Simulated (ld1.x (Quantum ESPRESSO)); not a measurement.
## What the settings do to the TM potential of neptunium

Base potential:

- Element: neptunium
- Generator: ld1.x (Quantum ESPRESSO) 7.5
- Type: norm-conserving Troullier–Martins (Kleinman–Bylander form)
- Functional: LDA (PZ)
- Relativity: scalar-relativistic
- Frozen core: [Xe] 4f14 5d10
- Valence charge: 15
- Reference configuration: 5f4 6s2 6p6 6d1.5 7s1.5 7p0
- Partial waves: 6p (bound): rc 1.70 bohr; 6d (bound): rc 3.30 bohr; 5f (bound): rc 1.50 bohr; 6s (bound): rc 1.45 bohr
- Local potential: the s channel
- Core correction: Bessel-smoothed model core inside 1.30 bohr

Occupied shells without a wave of their own: 7s. They enter only through the test configuration that unscreens the potential, and ld1.x also counts them in the model core charge.

All-electron outer shells of the reference configuration (LDA (PZ), scalar-relativistic, ld1.x):

| shell | level (eV) | outermost node (bohr) | outermost maximum (bohr) |
| --- | --- | --- | --- |
| 5p | -216.89 | 0.40 | 0.69 |
| 5d | -104.25 | 0.42 | 0.78 |
| 6s | -49.74 | 0.76 | 1.31 |
| 6p | -23.71 | 0.87 | 1.58 |
| 7s | -4.32 | 1.71 | 3.42 |
| 5f | -3.99 | 0.43 | 1.02 |
| 6d | -2.18 | 1.05 | 2.38 |
| 7p | -1.16 | 2.18 | 4.98 |

Cutoffs, loose and tight: the cutoffs (Ry, on a coarse ladder) from which the occupation-weighted sum of valence levels, in a spherical-Bessel basis at the reference potential, stays within 10 and 1 mRy of its value at 400 Ry. They do not see the model core or the augmentation charge, which bear on the density cutoff. Test errors are all-electron minus pseudo excitation energies from the reference, over the configurations 5f4 6s2 6p6 6d1 7s2 7p0; 5f4 6s2 6p6 6d1 7s1 7p0; 5f4 6s2 6p6 6d1 7s0 7p0; 5f4 6s2 6p6 6d2 7s1 7p0; 5f3 6s2 6p6 6d2 7s2 7p0; 5f4 6s2 6p6 6d0 7s2 7p0; 5f5 6s2 6p6 6d1 7s0 7p0 (two spin-polarised tests are not counted in the largest error). A dash means not determined; rows that change the core or the reference have their own tests. The largest error is taken over the tests solved by every variant that gives reliable tests at all: 5f3 6s2 6p6 6d2 7s2 7p0; 5f4 6s2 6p6 6d0 7s2 7p0; 5f4 6s2 6p6 6d1 7s1 7p0; 5f4 6s2 6p6 6d1 7s2 7p0; 5f4 6s2 6p6 6d2 7s1 7p0; 5f5 6s2 6p6 6d1 7s0 7p0.

With those shells counted twice in exchange and correlation these files are broken, and their errors move erratically; no question is asked of them.

```tsv
change	outcome	cutoff, loose	cutoff, tight	bound ghosts	largest test error (meV)
base	generated	110 Ry	120 Ry	none	-358
wave 5f (bound): rc 1.50 bohr becomes 5f (bound): rc 0.96 bohr	generated	200 Ry	230 Ry	none	-371
wave 5f (bound): rc 1.50 bohr becomes 5f (bound): rc 1.14 bohr	generated	140 Ry	160 Ry	none	-366
wave 5f (bound): rc 1.50 bohr becomes 5f (bound): rc 1.28 bohr	generated	140 Ry	160 Ry	none	-364
wave 5f (bound): rc 1.50 bohr becomes 5f (bound): rc 1.40 bohr	generated	110 Ry	140 Ry	none	-361
wave 5f (bound): rc 1.50 bohr becomes 5f (bound): rc 1.62 bohr	generated	100 Ry	110 Ry	none	-353
wave 5f (bound): rc 1.50 bohr becomes 5f (bound): rc 1.80 bohr	generated	90 Ry	110 Ry	none	-343
wave 5f (bound): rc 1.50 bohr becomes 5f (bound): rc 1.90 bohr	generated	90 Ry	110 Ry	none	-336
wave 5f (bound): rc 1.50 bohr becomes 5f (bound): rc 2.04 bohr	generated	80 Ry	110 Ry	none	-321
wave 5f (bound): rc 1.50 bohr becomes 5f (bound): rc 2.28 bohr	generated	70 Ry	110 Ry	none	-293
```

Reading the sweep of the f radius (base included, trends over the rows without a ghost): The loose cutoff falls from 200 Ry at 0.96 to 70 Ry at 2.28 bohr. A larger radius leaves more room for a smooth pseudo-wave, so fewer plane waves are needed; a smaller one forces it to follow the all-electron wave where it bends sharply. The median size of the test errors (rows with all tests solved) rises from 34.3 meV at 1.14 to 116.7 meV at 2.28 bohr. More of the atom is replaced by a form fitted at one configuration, so other configurations suffer as the radius grows.

Time and hardware: 10 timed runs behind this needed 2.5 s of wall time each, on one thread (processor not recorded).
